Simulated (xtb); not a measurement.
C₄H₁₁O₂Si, charge +1, singlet, at a GFN2-xTB geometry (a state made from the parent by changing its charge); xtb 6.7.1 with GFN1-xTB.

xtb was given this input:
```
$ xtb mol.xyz --gfn 1 --chrg 1 --ohess --json

# file mol.xyz
18

C     -3.19521587    -0.60494628     0.66466912
C     -2.26550073     0.58717665     0.62155420
O     -0.93304060     0.22648913     0.25259451
Si     0.06421976    -0.90132137    -0.14547368
O      1.55503957    -0.61838436    -0.46308769
C      2.64157118     0.29690066    -0.59229645
C      2.24103165     1.71853215    -0.26381284
H     -4.18921484    -0.27219924     0.94951806
H     -3.25926711    -1.07943908    -0.31181953
H     -2.85456317    -1.33328479     1.39696161
H     -2.59858480     1.32259863    -0.11537992
H     -2.19279279     1.06831552     1.60037203
H     -0.17673049    -2.30491481    -0.28565975
H      2.99203041     0.21099676    -1.62427346
H      3.42358176    -0.06176726     0.08221631
H      3.10439330     2.36799559    -0.37555775
H      1.45964718     2.06115765    -0.93754495
H      1.88511500     1.78822288     0.76105998
```

It wrote (shortened):

```
   ID    Z sym.   atoms
    1    6 C      1, 2, 6, 7
    2    8 O      3, 5
    3   14 Si     4
    4    1 H      8-18

           -------------------------------------------------
          |                Calculation Setup                |
           -------------------------------------------------

           -------------------------------------------------
          |                 G F N 1 - x T B                 |
           -------------------------------------------------

          ...................................................
          :                      SETUP                      :
          :.................................................:
          :  # basis functions                  56          :
          :  # atomic orbitals                  55          :
          :  # shells                           37          :
          :  # electrons                        42          :
          :  # halogen bonds                     0          :
          :  max. iterations                   250          :
          :  Hamiltonian                  GFN1-xTB          :
          :  restarted?                      false          :
          :  GBSA solvation                  false          :
          :  PC potential                    false          :
          :  electronic temp.          300.0000000     K    :
          :  accuracy                    1.0000000          :
          :  -> integral cutoff          0.2500000E+02      :
          :  -> integral neglect         0.1000000E-07      :
          :  -> SCF convergence          0.1000000E-05 Eh   :
          :  -> wf. convergence          0.2000000E-04 e    :
          :  Broyden damping             0.4000000          :
          :  net charge                          1          :
          :  unpaired electrons                  0          :
          ...................................................

 iter      E             dE          RMSdq      gap      omega  full diag
   1    -25.5799941 -0.255800E+02  0.765E+00    5.86       0.0  T
   2    -25.6243640 -0.443699E-01  0.456E+00    5.09       1.0  T
   3    -25.6147934  0.957052E-02  0.826E-01    5.23       1.0  T
   4    -25.6227253 -0.793187E-02  0.360E-01    4.55       1.0  T
   5    -25.6275493 -0.482397E-02  0.790E-02    4.89       1.0  T
   6    -25.6276122 -0.629173E-04  0.385E-02    4.86       1.0  T
   7    -25.6276542 -0.420318E-04  0.147E-02    4.89       1.6  T
[...]
 * total energy  :   -25.3631153 Eh     change       -0.1283988E-02 Eh
 * total energy  :   -25.3649070 Eh     change       -0.1791685E-02 Eh
 * total energy  :   -25.3664348 Eh     change       -0.1527793E-02 Eh
 * total energy  :   -25.3667916 Eh     change       -0.3567628E-03 Eh
 * total energy  :   -25.3676124 Eh     change       -0.8208436E-03 Eh
 * total energy  :   -25.3677317 Eh     change       -0.1192603E-03 Eh
 * total energy  :   -25.3677998 Eh     change       -0.6812024E-04 Eh
 * total energy  :   -25.3678256 Eh     change       -0.2576447E-04 Eh
 * total energy  :   -25.3678408 Eh     change       -0.1522329E-04 Eh
 * total energy  :   -25.3678526 Eh     change       -0.1181305E-04 Eh
 * total energy  :   -25.3678598 Eh     change       -0.7172404E-05 Eh
 * total energy  :   -25.3678645 Eh     change       -0.4729034E-05 Eh
   *** GEOMETRY OPTIMIZATION CONVERGED AFTER 15 ITERATIONS ***
         :: total energy             -25.367864489820 Eh    ::
[...]
    14H     0.06251  0.12482   0.937  0.000  0.000
    15H     0.06245  0.12480   0.938  0.000  0.000
    16H     0.06717  0.11905   0.933  0.000  0.000
    17H     0.05686  0.11081   0.943  0.000  0.000
    18H     0.05692  0.11085   0.943  0.000  0.000

Wiberg/Mayer (AO) data.
largest (>0.10) Wiberg bond orders for each atom

 ---------------------------------------------------------------------------
     #   Z sym  total        # sym  WBO       # sym  WBO       # sym  WBO
 ---------------------------------------------------------------------------
     1   6 C    3.988 --     2 C    1.020    10 H    0.984     9 H    0.984
                             8 H    0.978
     2   6 C    3.830 --     1 C    1.020    11 H    0.975    12 H    0.975
                             3 O    0.816
     3   8 O    2.554 --     4 Si   1.678     2 C    0.816
     4  14 Si   4.397 --     3 O    1.678     5 O    1.678    13 H    0.916
     5   8 O    2.556 --     4 Si   1.678     6 C    0.817
     6   6 C    3.830 --     7 C    1.020    15 H    0.974    14 H    0.974
                             5 O    0.817
     7   6 C    3.989 --     6 C    1.020    17 H    0.984    18 H    0.984
                            16 H    0.979
     8   1 H    0.996 --     1 C    0.978
     9   1 H    0.999 --     1 C    0.984
    10   1 H    0.999 --     1 C    0.984
    11   1 H    1.003 --     2 C    0.975
    12   1 H    1.003 --     2 C    0.975
    13   1 H    0.980 --     4 Si   0.916
    14   1 H    1.003 --     6 C    0.974
    15   1 H    1.003 --     6 C    0.974
    16   1 H    0.996 --     7 C    0.979
    17   1 H    0.998 --     7 C    0.984
    18   1 H    0.998 --     7 C    0.984
 ---------------------------------------------------------------------------

Topologies differ in total number of bonds
Writing topology from bond orders to xtbtopo.mol

 dipole moment from electron density (au)
     X       Y       Z
   0.1142  -0.8385  -0.1478  total (Debye):    2.183

optimized geometry written to: xtbopt.xyz

           -------------------------------------------------
          | TOTAL ENERGY              -25.367864489820 Eh   |
          | TOTAL ENTHALPY            -25.208513261840 Eh   |
          | TOTAL FREE ENERGY         -25.256249839168 Eh   |
          | GRADIENT NORM               0.000677356207 Eh/α |
          | HOMO-LUMO GAP               4.734466674384 eV   |
           -------------------------------------------------
```
